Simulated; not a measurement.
Reactions of C$_{2}$H$_{3}$ClIInO, SMILES `C=[C](I)[In]([OH])[Cl]`.

Gas-phase electronic energies from the program, PBE0-D4/def2-TZVP geometries. CCSD(T)/CBS adds triple-zeta CCSD(T) − MP2 to the extrapolated MP2 energy (def2 sets, frozen cores). This one scheme is used for every species. DFT in def2-TZVPP. B3LYP here is the variant with VWN-RPA as its local correlation; programs differ in this. def2 core potentials past Kr. For I, In outer-core shells are correlated without core-valence functions, which leaves a few kJ/mol of doubt a bond. One conformer a species, not always the lowest.

| reaction | r2SCAN-D4 (eV) | ωB97X-V (eV) | HF/CBS(def2) (eV) | B3LYP-D4 (eV) |
| --- | --- | --- | --- | --- |
| `C=[C](I)[In]([OH])[Cl]` + H₂O → `[OH][In]([OH])[Cl]` + `C=CI` | -0.28 | -0.29 | -0.41 | -0.26 |
| `C=[C](I)[In]([OH])[Cl]` + HCl → `[OH][InH][Cl]` + `C=C(Cl)I` | 0.48 | 0.50 | 0.56 | 0.51 |
| `C=[C](I)[In]([OH])[Cl]` + `CCN` → `C[CH2][In]([OH])[Cl]` + `C=C(N)I` | -0.27 | -0.18 | -0.03 | -0.22 |
| `C=[C](I)[In]([OH])[Cl]` + silanol → `[OH][In]([Cl])[O][SiH3]` + `C=CI` | -0.38 | -0.41 | -0.58 | -0.37 |
| `C=[C](I)[In]([OH])[Cl]` + `CBS` → `[OH][In]([SH])[Cl]` + `C=C(I)BC` | -0.32 | -0.32 | -0.47 | -0.35 |
| `C=[C](I)[In]([OH])[Cl]` + `CCl` → `[OH][In]([Cl])[Cl]` + `C=C(C)I` | -1.62 | -1.59 | -1.77 | -1.57 |

(1) Give the CCSD(T)/CBS values in the same order. (Estimate.)

Largest T1 diagnostic: 0.016, for `[OH][In]([OH])[Cl]`.

## Answers

(1) The program gave: -0.18, 0.65, -0.13, -0.37, -0.29, -1.53 eV.

Wall times of runs on species here (2 to 11 atoms): PBE0-D4/def2-TZVPP single point (18 runs), 0.2 to 6.5 s each on 2 to 4 threads, plus one NVIDIA H100 GPU for one of the runs; PBE0-D4/def2-TZVP vibrational analysis (14 runs), 0.8 s to 4.5 min each on 2 to 4 threads, plus one NVIDIA H100 GPU for one of the runs. They ran on various AMD EPYC, Arm Neoverse and Intel Xeon processors (where recorded). Some hosts and some GPUs were shared, and the program was a development build.
